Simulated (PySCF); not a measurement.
F2H3InO, neutral, multiplicity 1. Atoms are numbered in the order given.

```xyz
7

In     0.4295     0.1786     0.0000
H      1.6389     1.3586     0.0000
F     -0.2279    -0.8485     1.5646
F     -0.2279    -0.8485    -1.5646
O     -1.8316     0.6331     0.0000
H     -1.9637     0.0480     0.7701
H     -1.9637     0.0480    -0.7701
```
Charge 0, spin multiplicity 1.

The structure is a stationary point at PBE0-D3(BJ)/def2-SVP. The def2 effective core potentials stand for the cores of In; spin–orbit coupling is left out.

Computed with PySCF 2.14.0 with TDA-M06-2X/def2-SVPD.

Vertical excitations. The molecule is in vacuum. State labels are in the subgroup Cs.

Computed excitation energies, oscillator strengths and character:
```csv
state,symmetry,energy (eV),λ (nm),f,main pairs
S1,A',7.84,158,0.158,"HOMO→LUMO 68 %, HOMO→LUMO+1 12 %"
S2,A",8.01,155,0.011,HOMO−2→LUMO 70 %
S3,A",8.14,152,0.000,HOMO−3→LUMO 78 %
S4,A',8.17,152,0.048,HOMO−1→LUMO 72 %
S5,A',8.34,149,0.188,"HOMO→LUMO+1 56 %, HOMO−4→LUMO 22 %"
S6,A",8.83,140,0.150,"HOMO−5→LUMO 32 %, HOMO−3→LUMO+1 28 %, HOMO→LUMO+2 24 %, HOMO−2→LUMO 8 %"
S7,A',8.83,140,0.205,"HOMO−1→LUMO+1 53 %, HOMO−4→LUMO 18 %"
S8,A',8.97,138,0.135,"HOMO−1→LUMO+1 30 %, HOMO−4→LUMO 15 %, HOMO→LUMO+1 12 %, HOMO→LUMO 12 %"
S9,A",8.97,138,0.009,HOMO−2→LUMO+1 84 %
S10,A",9.11,136,0.052,"HOMO→LUMO+2 45 %, HOMO−5→LUMO 38 %, HOMO−5→LUMO+1 8 %"
T1,A',6.43,193,0,HOMO→LUMO 74 %
T2,A',7.47,166,0,HOMO→LUMO+1 74 %
T3,A",7.57,164,0,HOMO−2→LUMO 80 %
T4,A",7.79,159,0,"HOMO−3→LUMO 62 %, HOMO→LUMO+2 11 %"
```
Triplets are in the Tamm–Dancoff approximation.
